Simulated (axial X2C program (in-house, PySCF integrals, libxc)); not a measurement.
# Worked dissociation energy of RbFr: PBE, with spin–orbit coupling

Calculated with an in-house all-electron X2C program for linear molecules (integrals from PySCF). Two-component (2c) means X2C with spin–orbit coupling and atomic mean-field two-electron Coulomb and Gaunt terms. Basis: Fr dyall-v2z [13s15p10d5f], Rb dyall-v2z [10s11p6d] (cores contracted in-house); Gaussian nuclei, density fitting, unrestricted open shells. Masses: Fr 223.020 u, Rb 84.912 u.

Molecular state: Ω = 0 (closed shell).

```
E(Fr) (2M_J = 1) : -24281.032804 hartree
E(Rb) (2M_J = 1) : -2979.561613 hartree
E(RbFr) at Re    : -27260.613388 hartree
ωe               : 45.5 cm⁻¹
ωexe             : 0.083 cm⁻¹
```

Question: Work out De and D0.

Answer: De = -24281.032804 + (-2979.561613) − (-27260.613388) = 0.01897 hartree = 0.516 eV. The zero-point energy is ωe/2 − ωexe/4 = 23 cm⁻¹ = 0.003 eV, so D0 = 0.513 eV.

Occupations by symmetry block were frozen at the best pattern of an incomplete PBE0 search. Closed shells are restricted here (equal orbitals for both partners); the stretched side of such a curve lies too high. Dissociation energies refer to the lowest single-determinant-based atoms at the same level and basis.

Each atomic determinant is the lowest at this level and need not be a pure J level. Totals compare only within one Hamiltonian and basis.

Timing: the run behind this (2 atoms in its input) took 4.9 s on one thread of Arm Neoverse N1. The host was shared with other jobs, which can slow a run.
